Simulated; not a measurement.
Cm4+, configuration [Rn] 5f6. Calculated with a radial shooting solver on a logarithmic mesh with Libxc functionals: scalar-relativistic Kohn-Sham, PBEsol, spin-polarised, spherical densities, finite nucleus; open shells are filled with parallel spins first (spin-orbit coupling, left out, can overturn this in heavy ions); Fermi nuclear charge, rms radius 5.8153 fm.

Local quantities along the radius. ELF = 1/(1 + alpha^2) is the electron localisation function; alpha = (tau - tau_W)/tau_unif compares the Pauli kinetic energy density with that of the uniform gas (summed over spins); s = |grad rho|/(2 (3 pi^2)^(1/3) rho^(4/3)) is the reduced gradient; r v_xc is r times the local exchange-correlation potential of spin up (hartree bohr). tau is taken from the large components.

r (bohr),ELF,alpha,s,r v_xc
0.0009372,1.000,0.01977,0.9711,-0.1511
0.00125,0.999,0.02311,0.8538,-0.1769
0.001681,0.999,0.02824,0.7658,-0.2101
0.002241,0.999,0.03609,0.7079,-0.2491
0.003014,0.998,0.04956,0.6742,-0.2954
0.004019,0.995,0.07314,0.6653,-0.3447
0.005404,0.986,0.1208,0.6799,-0.3965
0.007208,0.953,0.2210,0.7141,-0.4428
0.009613,0.833,0.4480,0.7503,-0.4795
0.01292,0.538,0.9263,0.7242,-0.5059
0.01724,0.341,1.391,0.5431,-0.5374
0.02318,0.436,1.137,0.3205,-0.6281
0.03091,0.676,0.6919,0.2943,-0.7625
0.04156,0.736,0.5993,0.4009,-0.8666
0.05543,0.514,0.9716,0.4739,-0.8951
0.07452,0.359,1.337,0.2903,-0.9402
0.0994,0.617,0.7885,0.2158,-1.135
0.1326,0.669,0.7028,0.3869,-1.235
0.1782,0.330,1.425,0.3783,-1.169
0.2377,0.537,0.9277,0.1556,-1.364
0.3196,0.706,0.6456,0.3648,-1.502
0.4263,0.382,1.271,0.5450,-1.304
0.5731,0.463,1.076,0.2847,-1.327
0.7644,0.626,0.7723,0.4206,-1.434
1.028,0.433,1.145,0.5259,-1.355
1.371,0.533,0.9352,0.5516,-1.291
1.828,0.591,0.8318,0.9394,-1.117
2.458,0.277,1.617,2.110,-0.7093
3.278,0.022,6.732,5.902,-0.4544
4.408,0.000,73.33,24.81,-0.1990

On this mesh the ELF has minima near r = 0.017, 0.075, 0.18, 0.49, 1.0 bohr, which separate the shells, and maxima near 0.036 (0.74), 0.11 (0.70), 0.32 (0.71), 0.76 (0.63), 1.6 (0.60).

The calculation behind this took 0.3 s on one thread (processor not recorded).
